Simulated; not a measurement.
Cost against result

Saddle point of C$_{4}$H$_{12}$S$_{2}$Zn$_{2}$, singlet (C₄H₁₀Zn ([CH3][CH2][Zn][CH2][CH3]) + ZnH₂S₂ ([SH][Zn][SH]) → C₂H₆S₂Zn₂ ([CH3][CH2][Zn][S][Zn][SH]) + C₂H₆ (CC); bonds formed: Zn1–S7, C2–H6; bonds broken: Zn1–C2, H6–S7), PBE0-D4/def2-TZVP structure:

Zn1  (-0.330, 0.658, 0.650)
C2  (-0.448, 1.922, -1.050)
C3  (-0.641, 1.081, -2.304)
C4  (-1.204, -0.446, 2.010)
C5  (-0.230, -1.258, 2.856)
H6  (0.903, 1.450, -0.433)
S7  (2.183, 0.788, 0.266)
Zn8  (2.355, -0.843, -1.120)
S9  (2.544, -2.458, -2.551)
H10  (0.178, 2.797, -1.258)
H11  (-1.400, 2.352, -0.711)
H12  (0.292, 0.593, -2.610)
H13  (-1.378, 0.286, -2.157)
H14  (-0.976, 1.675, -3.160)
H15  (-1.805, 0.215, 2.642)
H16  (-1.918, -1.103, 1.503)
H17  (0.476, -0.617, 3.388)
H18  (-0.751, -1.863, 3.606)
H19  (0.368, -1.942, 2.248)
H20  (1.783, -3.287, -1.815)
(Å)

Barriers are electronic and count from the start structure reached by relaxing down the imaginary mode.

Program: an electronic-structure code. Basis: as named in each row. Cores are frozen in the correlated methods. The 3s and 3p shells of Cu and Zn are frozen; filled d shells are correlated. B3LYP uses VWN-RPA correlation. Extrapolation: Hartree–Fock as exp(−7.88 √X), correlation as X^−2.97.

Times are rough, for one single point on 4 threads of a shared host (AMD EPYC 7R13), with one NVIDIA H100 (or a share of it) where marked.

The estimate by CCSD(T) at an estimated basis limit (MP2 extrapolated from triple and quadruple zeta, plus CCSD(T) − MP2 in triple zeta) is 19.04 kcal/mol.

| method | basis | time (s) | barrier (kcal/mol) | method less estimate |
| --- | --- | --- | --- | --- |
| SPW92 | def2-SVP | 2 | 10.78 | -8.26 |
| PBE-D4 | def2-SVP | 3 | 14.76 | -4.28 |
| SPW92 | def2-TZVPP | 4 (H100) | 10.31 | -8.73 |
| B3LYP-D4 | 6-31G | 4 | 17.66 | -1.38 |
| r2SCAN0-D4 | def2-TZVPP | 4 (H100) | 16.91 | -2.13 |
| BHLYP-D4 | def2-TZVPP | 4 (H100) | 22.67 | 3.63 |
| B3LYP-D4 | def2-TZVPP | 4 (H100) | 19.60 | 0.56 |
| CAM-B3LYP-D4 | def2-TZVPP | 5 (H100) | 21.03 | 1.99 |
| PBE-D4 | def2-TZVPP | 5 (H100) | 14.03 | -5.01 |
| B97M-V | def2-TZVPP | 5 (H100) | 18.71 | -0.33 |
| PBE0-D4 | def2-SVP | 6 | 17.07 | -1.97 |
| BLYP-D4 | def2-TZVPP | 6 (H100) | 18.11 | -0.92 |
| PBE0-D4 | def2-TZVPP | 6 (H100) | 16.29 | -2.75 |
| r2SCAN-D4 | def2-TZVPP | 6 (H100) | 15.15 | -3.89 |
| CCSD(T) | def2-SVP | 7 (H100) | 23.15 | 4.11 |
| RPA on PBE | def2-TZVPP | 7 (H100) | 21.56 | 2.53 |
| PBE-QIDH | def2-TZVPP | 8 (H100) | 17.35 | -1.69 |
| B2PLYP | def2-TZVPP | 8 (H100) | 18.48 | -0.56 |
| wB97M-V | def2-TZVPP | 8 (H100) | 21.34 | 2.30 |
| HF | STO-3G | 9 | 57.29 | 38.26 |
| wB97X-V | def2-TZVPP | 9 (H100) | 21.39 | 2.35 |
| MP2 | def2-QZVPP | 10 (H100) | 17.52 | -1.52 |
| wB97M-V | def2-SVP | 18 | 21.94 | 2.90 |
| PBE-D4 | STO-3G | 21 | 40.63 | 21.59 |
| CCSD(T) | def2-TZVPP | 85 (H100) | 20.31 | 1.27 |

All methods are single points on the PBE0-D4 structures.

The T1 diagnostic stays at or below 0.014.

Exchanges of this kind with a chalcogen hydride build sulfide and selenide films. Here a small cluster stands in for the surface site.

Labels in which every atom is bracketed show which atoms are joined, not bond orders.
